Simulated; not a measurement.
Values are calculated unless marked as measured or tabulated.
All-electron atom: Rn29+ in [Kr] 4d10 4f11 (the NIST ground configuration).

Level of theory: scalar-relativistic Kohn-Sham, LB94 model potential, spin-polarised, spherical densities, finite nucleus; open shells are filled with parallel spins first (spin-orbit coupling, left out, can overturn this in heavy ions); Fermi nuclear charge, rms radius 5.6915 fm (a radial shooting solver on a logarithmic mesh with Libxc functionals).

Energy parts (eV):
| part | energy |
|---|---|
| kinetic | 724532.93 |
| electron-nucleus | -1530105.61 |
| Hartree | 186015.58 |
(The LB94 potential has no energy functional, so no total or exchange-correlation energy is given.)

Orbitals (lengths in bohr, moments of r in powers of bohr; <r^-3> diverges for s and p1/2; r(max) is where P^2 peaks):
orbital  occ.  eigenvalue (eV)  <r^-3>      <r>    r(max)
1s up       1        -99786.95       -  0.01502  0.009120
1s down     1        -99786.95       -  0.01502  0.009120
2s up       1        -18938.13       -  0.06314   0.05336
2s down     1        -18938.25       -  0.06314   0.05336
2p up       3        -16210.88   36090  0.05787   0.04484
2p down     3        -16210.98   36090  0.05787   0.04484
3s up       1        -5325.648       -   0.1627    0.1505
3s down     1        -5325.213       -   0.1626    0.1505
3p up       3        -4553.423    8554   0.1653    0.1516
3p down     3        -4552.830    8560   0.1652    0.1516
3d up       5        -3813.455    1007   0.1498    0.1235
3d down     5        -3813.112    1008   0.1498    0.1235
4s up       1        -1911.657       -   0.3509    0.3344
4s down     1        -1907.137       -   0.3511    0.3344
4p up       3        -1653.761    2264   0.3727    0.3533
4p down     3        -1649.481    2258   0.3730    0.3534
4d up       5        -1372.155   245.9   0.3832    0.3552
4d down     5        -1367.993   245.3   0.3835    0.3553
4f up       7        -1069.816   56.10   0.3730    0.3066
4f down     4        -1065.817   56.13   0.3733    0.3064

The highest occupied level is 4f down at -1065.8 eV. Summed over all electrons, <r^2> = 5.226 bohr^2, which gives a Langevin (diamagnetic) susceptibility term of -4.14 x 10^-6 cm^3/mol. The spin density at the nucleus is -8.80 e/bohr^3 (1s 0.07, 2s 2.38, 3s -32.97, 4s 21.73). Spin moment in Bohr magnetons: 3.

Cost: the calculation behind this took 0.4 s (wall time) on one thread (processor not recorded).
